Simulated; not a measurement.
Input for In(H)(OH)2(NH3) (H6InNO2), SMILES N.[OH][InH][OH] (of its parts, which are bonded in the computed structure), neutral, multiplicity 1, PBE-D3(BJ)/def2-SVP.

Input:
```yaml
crystal:
  periodic: [false, false, false]
  atoms:
    - {symbol: In, position_ang: [0.02394549, -0.30271794, 0.28970788]}
    - {symbol: H, position_ang: [0.78580694, -1.69265772, 0.96584687]}
    - {symbol: O, position_ang: [0.52934887, 1.60657133, 0.82849767]}
    - {symbol: H, position_ang: [-0.23679267, 2.12300639, 1.11148987]}
    - {symbol: O, position_ang: [-1.81177387, -0.24413977, -0.58707546]}
    - {symbol: H, position_ang: [-2.34160801, -1.03294342, -0.41330251]}
    - {symbol: N, position_ang: [1.05758145, 0.39277083, -1.70129262]}
    - {symbol: H, position_ang: [1.91329680, 0.00950739, -2.10244248]}
    - {symbol: H, position_ang: [1.22862349, 1.34523309, -1.35810343]}
    - {symbol: H, position_ang: [0.33367391, 0.43218469, -2.42150370]}
basis:
  gaussian:
    orbitals: def2-SVP
hamiltonian:
  xc: pbe
  dispersion: d3bj
relax: {f_tol: 0.002, max_steps: 200}
```

Output:

```
WARN dft: RAYON_NUM_THREADS=1 ignored (pool sized by the plan → 1); use --threads N
Functional definition: PBE
integrals: 0.04 GiB planned
1122 factors; their error is unknown
mean field: 0.25 GiB planned
mean field evaluation 1: about -10827.5454 eV, gradient 9.9e1 eV
mean field evaluation 2: about -10661.9940 eV, gradient 2.5e2 eV
mean field evaluation 4: about -10844.4925 eV, gradient 2.8e1 eV
mean field evaluation 8: about -10845.9755 eV, gradient 3.6e-1 eV
mean field evaluation 16: about -10845.9426 eV, gradient 2.5e-5 eV
mean field -10845.94262293 eV, -398.5810397488 hartree, gradient 2.5e-5 eV, S^2 0.000000; 0 other end points of the search recorded, 0 dependent functions left out
the calculation of the forces begins
reference -10845.94267623 eV, -398.5810417073 hartree; 25, 25 occupied and 73, 73 virtual orbitals, 1122 factors
relax step   1: F+E_penalty+E_count = -10846.10399403 eV  Δ(F+E_penalty+E_count) = +0.000e0 eV  max|allowed force component| = 4.507e-1 eV/Å  Δτ_max = 0.0000 Å  (27 SCF iters, accepted)
these checks for a lower state are left out or cut short: starts, cluster_reference, orbital_swaps, neighbouring_geometries, increment
integrals: 0.04 GiB planned
1122 factors; their error is unknown
mean field: 0.25 GiB planned
mean field -10845.95605931 eV, -398.5815335265 hartree, gradient 1.9e-5 eV, S^2 0.000000; 0 other end points of the search recorded, 0 dependent functions left out
the calculation of the forces begins
reference -10845.95611247 eV, -398.5815354802 hartree; 25, 25 occupied and 73, 73 virtual orbitals, 1122 factors
relax step   2: F+E_penalty+E_count = -10846.11740976 eV  Δ(F+E_penalty+E_count) = -1.342e-2 eV  max|allowed force component| = 1.426e-1 eV/Å  Δτ_max = 0.0268 Å  (30 SCF iters, accepted)
these checks for a lower state are left out or cut short: starts, cluster_reference, orbital_swaps, neighbouring_geometries, increment
integrals: 0.04 GiB planned
1122 factors; their error is unknown
mean field: 0.25 GiB planned
mean field -10845.95756881 eV, -398.5815889998 hartree, gradient 1.9e-5 eV, S^2 0.000000; 0 other end points of the search recorded, 0 dependent functions left out
the calculation of the forces begins
reference -10845.95762186 eV, -398.5815909493 hartree; 25, 25 occupied and 73, 73 virtual orbitals, 1122 factors
relax step   3: F+E_penalty+E_count = -10846.11914121 eV  Δ(F+E_penalty+E_count) = -1.731e-3 eV  max|allowed force component| = 6.206e-2 eV/Å  Δτ_max = 0.0512 Å  (29 SCF iters, accepted)
these checks for a lower state are left out or cut short: starts, cluster_reference, orbital_swaps, neighbouring_geometries, increment
integrals: 0.04 GiB planned
1122 factors; their error is unknown
mean field: 0.25 GiB planned
mean field evaluation 32: about -10845.9851 eV, gradient 1.5e0 eV
mean field -10845.95831252 eV, -398.5816163305 hartree, gradient 1.9e-5 eV, S^2 0.000000; 0 other end points of the search recorded, 0 dependent functions left out
the calculation of the forces begins
reference -10845.95836548 eV, -398.5816182767 hartree; 25, 25 occupied and 73, 73 virtual orbitals, 1122 factors
relax step   4: F+E_penalty+E_count = -10846.12014034 eV  Δ(F+E_penalty+E_count) = -9.991e-4 eV  max|allowed force component| = 9.826e-2 eV/Å  Δτ_max = 0.0364 Å  (30 SCF iters, accepted)
these checks for a lower state are left out or cut short: starts, cluster_reference, orbital_swaps, neighbouring_geometries, increment
integrals: 0.04 GiB planned
1122 factors; their error is unknown
mean field: 0.25 GiB planned
mean field -10845.95947116 eV, -398.5816589099 hartree, gradient 2.0e-5 eV, S^2 0.000000; 0 other end points of the search recorded, 0 dependent functions left out
the calculation of the forces begins
reference -10845.95952404 eV, -398.5816608532 hartree; 25, 25 occupied and 73, 73 virtual orbitals, 1122 factors
relax step   5: F+E_penalty+E_count = -10846.12127789 eV  Δ(F+E_penalty+E_count) = -1.138e-3 eV  max|allowed force component| = 5.887e-2 eV/Å  Δτ_max = 0.0394 Å  (29 SCF iters, accepted)
these checks for a lower state are left out or cut short: starts, cluster_reference, orbital_swaps, neighbouring_geometries, increment
integrals: 0.04 GiB planned
1122 factors; their error is unknown
mean field: 0.25 GiB planned
mean field -10845.95984061 eV, -398.5816724867 hartree, gradient 1.9e-5 eV, S^2 0.000000; 0 other end points of the search recorded, 0 dependent functions left out
the calculation of the forces begins
reference -10845.95989349 eV, -398.5816744302 hartree; 25, 25 occupied and 73, 73 virtual orbitals, 1122 factors
relax step   6: F+E_penalty+E_count = -10846.12163609 eV  Δ(F+E_penalty+E_count) = -3.582e-4 eV  max|allowed force component| = 3.329e-2 eV/Å  Δτ_max = 0.0065 Å  (30 SCF iters, accepted)
these checks for a lower state are left out or cut short: starts, cluster_reference, orbital_swaps, neighbouring_geometries, increment
integrals: 0.04 GiB planned
1122 factors; their error is unknown
mean field: 0.25 GiB planned
mean field -10845.96033489 eV, -398.5816906513 hartree, gradient 2.1e-5 eV, S^2 0.000000; 0 other end points of the search recorded, 0 dependent functions left out
the calculation of the forces begins
reference -10845.96038777 eV, -398.5816925946 hartree; 25, 25 occupied and 73, 73 virtual orbitals, 1122 factors
relax step   7: F+E_penalty+E_count = -10846.12190218 eV  Δ(F+E_penalty+E_count) = -2.661e-4 eV  max|allowed force component| = 4.899e-2 eV/Å  Δτ_max = 0.0406 Å  (29 SCF iters, accepted)
these checks for a lower state are left out or cut short: starts, cluster_reference, orbital_swaps, neighbouring_geometries, increment
integrals: 0.04 GiB planned
1122 factors; their error is unknown
mean field: 0.25 GiB planned
mean field evaluation 64: about -10845.9606 eV, gradient 7.0e-4 eV
mean field -10845.96057347 eV, -398.5816994187 hartree, gradient 2.0e-5 eV, S^2 0.000000; 0 other end points of the search recorded, 0 dependent functions left out
the calculation of the forces begins
reference -10845.96062634 eV, -398.5817013617 hartree; 25, 25 occupied and 73, 73 virtual orbitals, 1122 factors
relax step   8: F+E_penalty+E_count = -10846.12208651 eV  Δ(F+E_penalty+E_count) = -1.843e-4 eV  max|allowed force component| = 1.282e-2 eV/Å  Δτ_max = 0.0123 Å  (30 SCF iters, accepted)
these checks for a lower state are left out or cut short: starts, cluster_reference, orbital_swaps, neighbouring_geometries, increment
integrals: 0.04 GiB planned
1122 factors; their error is unknown
mean field: 0.25 GiB planned
mean field -10845.96062383 eV, -398.5817012695 hartree, gradient 1.4e-5 eV, S^2 0.000000; 0 other end points of the search recorded, 0 dependent functions left out
the calculation of the forces begins
reference -10845.96067668 eV, -398.5817032119 hartree; 25, 25 occupied and 73, 73 virtual orbitals, 1122 factors
relax step   9: F+E_penalty+E_count = -10846.12209358 eV  Δ(F+E_penalty+E_count) = -7.068e-6 eV  max|allowed force component| = 7.517e-3 eV/Å  Δτ_max = 0.0038 Å  (23 SCF iters, accepted)
these checks for a lower state are left out or cut short: starts, cluster_reference, orbital_swaps, neighbouring_geometries, increment
integrals: 0.04 GiB planned
1122 factors; their error is unknown
mean field: 0.25 GiB planned
mean field -10845.96067493 eV, -398.5817031475 hartree, gradient 1.2e-5 eV, S^2 0.000000; 0 other end points of the search recorded, 0 dependent functions left out
the calculation of the forces begins
reference -10845.96072779 eV, -398.5817050901 hartree; 25, 25 occupied and 73, 73 virtual orbitals, 1122 factors
relax step  10: F+E_penalty+E_count = -10846.12210952 eV  Δ(F+E_penalty+E_count) = -1.593e-5 eV  max|allowed force component| = 3.095e-3 eV/Å  Δτ_max = 0.0041 Å  (24 SCF iters, accepted)
these checks for a lower state are left out or cut short: starts, cluster_reference, orbital_swaps, neighbouring_geometries, increment
integrals: 0.04 GiB planned
1122 factors; their error is unknown
mean field: 0.25 GiB planned
mean field -10845.96067800 eV, -398.5817032604 hartree, gradient 2.0e-5 eV, S^2 0.000000; 0 other end points of the search recorded, 0 dependent functions left out
the calculation of the forces begins
reference -10845.96073087 eV, -398.5817052031 hartree; 25, 25 occupied and 73, 73 virtual orbitals, 1122 factors
relax step  11: F+E_penalty+E_count = -10846.12210883 eV  Δ(F+E_penalty+E_count) = +6.830e-7 eV  max|allowed force component| = 2.167e-3 eV/Å  Δτ_max = 0.0019 Å  (22 SCF iters, rejected (line search))
these checks for a lower state are left out or cut short: starts, cluster_reference, orbital_swaps, neighbouring_geometries, increment
integrals: 0.04 GiB planned
1122 factors; their error is unknown
mean field: 0.25 GiB planned
mean field -10845.96067441 eV, -398.5817031284 hartree, gradient 2.7e-5 eV, S^2 0.000000; 0 other end points of the search recorded, 0 dependent functions left out
the calculation of the forces begins
reference -10845.96072727 eV, -398.5817050710 hartree; 25, 25 occupied and 73, 73 virtual orbitals, 1122 factors
relax step  12: F+E_penalty+E_count = -10846.12211096 eV  Δ(F+E_penalty+E_count) = -1.439e-6 eV  max|allowed force component| = 7.364e-4 eV/Å  Δτ_max = 0.0009 Å  (21 SCF iters, accepted)
integrals: 0.04 GiB planned
1122 factors; their error is unknown
mean field: 0.25 GiB planned
mean field evaluation 96: about -10844.4661 eV, gradient 2.8e1 eV
mean field -10845.96067441 eV, -398.5817031284 hartree, gradient 2.6e-5 eV, S^2 0.000000; 1 other end points of the search recorded, 0 dependent functions left out
the calculation of the forces begins
reference -10845.96072727 eV, -398.5817050710 hartree; 25, 25 occupied and 73, 73 virtual orbitals, 1122 factors
Total energy: -10846.12216382 eV, -398.5876377546 hartree
Atom 0 at     0.000899    -0.339757     0.271299 Å, force    -0.000234     0.000253     0.000120 eV/Å
Atom 1 at     0.782181    -1.725348     0.951614 Å, force     0.000223    -0.000193    -0.000053 eV/Å
Atom 2 at     0.566178     1.594780     0.748838 Å, force     0.000268     0.000087     0.000255 eV/Å
Atom 3 at    -0.215420     2.119424     1.004300 Å, force    -0.000251    -0.000059    -0.000027 eV/Å
Atom 4 at    -1.882958    -0.228008    -0.519641 Å, force    -0.000678    -0.000514     0.000021 eV/Å
Atom 5 at    -2.367728    -1.057998    -0.353716 Å, force     0.000338     0.000573    -0.000006 eV/Å
Atom 6 at     1.064735     0.396133    -1.699762 Å, force    -0.000499     0.000346    -0.000736 eV/Å
Atom 7 at     1.968789     0.072760    -2.063549 Å, force     0.000246     0.000324     0.000210 eV/Å
Atom 8 at     1.170298     1.329104    -1.251795 Å, force     0.000515    -0.000360     0.000067 eV/Å
Atom 9 at     0.395128     0.475725    -2.475764 Å, force     0.000071    -0.000459     0.000148 eV/Å
Dipole moment:     0.240947    -0.175190    -0.549815 e Å
```

The calculation finished and met its thresholds.
